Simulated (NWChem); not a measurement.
# Al2H2F4; SMILES of its parts [F][AlH][F].[F][AlH][F]

```xyz
8

Al     0.0000     1.2669     0.0000
Al     0.0000    -1.2669     0.0000
H      0.0000     0.0000     1.1800
F      1.4569     2.0432     0.0000
F     -1.4569     2.0432     0.0000
H      0.0000     0.0000    -1.1800
F      1.4569    -2.0432     0.0000
F     -1.4569    -2.0432     0.0000
```
Atoms are numbered in this order, from 1.

STO-3G and 3-21G are far too small for this property and stand as cheap habits. Coordinates come from a PBE0/def2-SVP optimisation.

Symmetry labels are those of D2h in the frame above (b1 and b2, or b-type labels, depend on it).

Task: List the 4 lowest vertical singlet excitations from PBE/3-21G, TDA (NWChem).

Result: 
```tsv
state	energy (eV)	oscillator strength	symmetry	leading excitation (squared amplitude)
S1	6.26	0.000	b3g	HOMO → LUMO (1.00)
S2	6.44	0.000	au	HOMO−2 → LUMO (1.00)
S3	6.44	0.000	b2g	HOMO−1 → LUMO (1.00)
S4	6.51	0.006	b3u	HOMO−3 → LUMO (0.99)
```
